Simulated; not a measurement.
`[SiH3]B[SiH2]Cl` + `CC[O][SnH2][CH3]` → `CCO[SiH2]Cl` + `[CH3][SnH2][BH][SiH3]`  (redistribution)

Program: an electronic-structure code. Geometries: PBE0-D4/def2-TZVP. ΔE: electronic, gas phase. CBS: MP2 limit from def2 TZ/QZ plus the TZ coupled-cluster correction, frozen cores. DFT in def2-TZVPP. def2 core potentials past Kr. For Sn outer-core shells are correlated without core-valence functions, which leaves a few kJ/mol of doubt a bond. Each species was taken in one conformer, which may not be the lowest.

`[SiH3]B[SiH2]Cl`:

Z-matrix (Å, degrees):
```
Si
B 1 2.010
H 1 1.489 2 111.5
H 1 1.488 2 114.1 3 123.7
H 1 1.493 2 105.9 3 -117.6
Si 2 1.996 1 120.2 3 -134.9
H 2 1.195 1 118.0 3 46.1
Cl 6 2.064 2 115.2 1 -173.5
H 6 1.490 2 108.1 1 66.2
H 6 1.488 2 110.2 1 -51.8
```

`CC[O][SnH2][CH3]`:

Cartesian coordinates in Å:
```
C 1.565 -1.138 1.889
C 1.019 0.096 1.208
O 0.145 -0.293 0.178
Sn -0.747 1.081 -0.919
C -1.916 -0.066 -2.271
H 2.250 -0.864 2.696
H 0.750 -1.730 2.310
H 2.103 -1.760 1.172
H 0.502 0.726 1.950
H 1.855 0.696 0.813
H -1.665 2.057 0.151
H 0.488 2.005 -1.666
H -2.461 0.585 -2.956
H -1.261 -0.722 -2.844
H -2.626 -0.672 -1.709
```

`CCO[SiH2]Cl`:

Cartesian coordinates in Å:
```
C -0.793 -0.691 -1.629
C -0.412 -0.553 -0.178
O 0.309 0.658 0.002
Si 1.093 1.065 1.367
Cl -0.215 1.259 2.944
H 0.097 -0.720 -2.261
H -1.358 -1.614 -1.784
H -1.411 0.151 -1.944
H 0.206 -1.403 0.140
H -1.305 -0.538 0.456
H 2.059 0.013 1.766
H 1.730 2.372 1.121
```

`[CH3][SnH2][BH][SiH3]`:

```xyz
13

C     0.200    0.738    1.960
Sn   -0.533   -1.042    1.011
B    -0.392   -0.967   -1.234
Si    0.472    0.574   -2.173
H     1.244    0.900    1.689
H     0.125    0.647    3.043
H    -0.383    1.601    1.637
H    -2.152   -1.307    1.515
H     0.387   -2.375    1.579
H    -0.908   -1.853   -1.851
H     1.637    1.117   -1.420
H    -0.586    1.632   -2.174
H     0.889    0.336   -3.582
```

CCSD(T)/CBS gives -93.8 kJ/mol.

(1) Another level gave -102.0 kJ/mol. Which?
A. ωB97X-V/def2-TZVPP
B. PBE-D4/def2-TZVPP
C. MP2/def2-TZVPP
D. ωB97M-V/def2-TZVPP

Largest T1 diagnostic among the species: 0.013.

## Answers

(1) C. MP2/def2-TZVPP -102.0, PBE-D4 -82.6, ωB97X-V -89.9, ωB97M-V -96.8 kJ/mol.

From PBE to PBE0 (25 % exact exchange), in def2-TZVPP and without D4, ΔE moves by −7.8 kJ/mol.

CCSD(T)/CBS has its own doubt, a few kJ/mol and more with outer-core shells, so smaller differences from it don't rank the levels.

Wall times of runs on species here (10 to 15 atoms): PBE-D4/def2-TZVPP single point (4 runs), 3.2 to 16 s each on 2 to 4 threads, plus one NVIDIA H100 GPU for one of the runs; wB97X-V/def2-TZVPP single point (4 runs), 11 to 22 s each on 2 to 4 threads, plus one NVIDIA H100 GPU for one of the runs; PBE0-D4/def2-TZVP relaxation (4 runs), 60 s to 3.9 min each on 2 to 4 threads, plus one NVIDIA H100 GPU for one of the runs; CCSD(T)/def2-TZVPP single point (4 runs), 18 s to 6.2 min each on 2 to 4 threads, plus one NVIDIA H100 GPU for one of the runs. They ran on various AMD EPYC, Arm Neoverse and Intel Xeon processors. The hosts and some GPUs were shared, and the program was a development build.
